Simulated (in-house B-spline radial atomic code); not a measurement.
The actinium ion Ac²⁺: [Ne] 3s2 (3p1/2)2 (3p3/2)3 3d10 4s1 4p6 4d10 4f14 5s2 5p6 5d10 6s2 6p6 6d1 7s2 (with a hole in an inner shell)

Computed with a B-spline radial code for spherical atoms: Dirac-Hartree-Fock, average of the jj configuration, Fermi nucleus of rms radius 5.66974 fm.

Z_r = [3n² - l(l+1)]/(2<r>); Z_e = n√(-2ε); the last column is Slater's effective charge. Values are occupation-weighted means over j. An effective charge above Z reflects the relativistic contraction of the inner shells.

| shell | electrons | ε (eV) | <r> (bohr) | Z_r | Z_e | Slater |
| --- | --- | --- | --- | --- | --- | --- |
| 1s | 2 | -107710 | 0.01433 | 104.67 | 88.98 | 88.70 |
| 2s | 2 | -20173 | 0.0594 | 101.01 | 77.01 | 84.85 |
| 2p | 6 | -17242 | 0.0549 | 91.07 | 71.20 | 84.85 |
| 3s | 2 | -5185.4 | 0.1542 | 87.57 | 58.57 | 78.10 |
| 3p | 5 | -4401.2 | 0.1559 | 80.19 | 53.96 | 78.10 |
| 3d | 10 | -3460.2 | 0.1436 | 73.11 | 47.84 | 68.85 |
| 4s | 1 | -1391.8 | 0.3354 | 71.56 | 40.46 | 62.45 |
| 4p | 6 | -1095.1 | 0.3551 | 64.77 | 35.89 | 62.45 |
| 4d | 10 | -761.23 | 0.3694 | 56.85 | 29.92 | 51.85 |
| 4f | 14 | -414.38 | 0.3652 | 49.29 | 22.07 | 40.45 |
| 5s | 2 | -342.17 | 0.6999 | 53.58 | 25.07 | 33.20 |
| 5p | 6 | -248.66 | 0.776 | 47.03 | 21.38 | 33.20 |
| 5d | 10 | -132.33 | 0.9081 | 37.99 | 15.59 | 19.85 |
| 6s | 2 | -76.858 | 1.513 | 35.68 | 14.26 | 13.25 |
| 6p | 6 | -49.347 | 1.782 | 29.75 | 11.43 | 13.25 |
| 6d | 1 | -22.528 | 2.494 | 20.45 | 7.72 | 5.00 |
| 7s | 2 | -18.87 | 3.481 | 21.11 | 8.24 | 5.00 |

The least bound orbital is 7s1/2 at -18.87 eV, and it is also the most diffuse (<r> = 3.481 bohr). The part-filled 3p shell lies below the filled 7s shell in orbital energy.

For the 1s electron the small component carries 11.8 % of the norm, the zero-frequency Breit interaction raises the level by 452.8 eV, self-energy by 306.4 eV, and vacuum polarisation lowers it by 72.87 eV.

Time and hardware: the calculation behind this took 3.2 s (wall time) on one thread (processor not recorded).
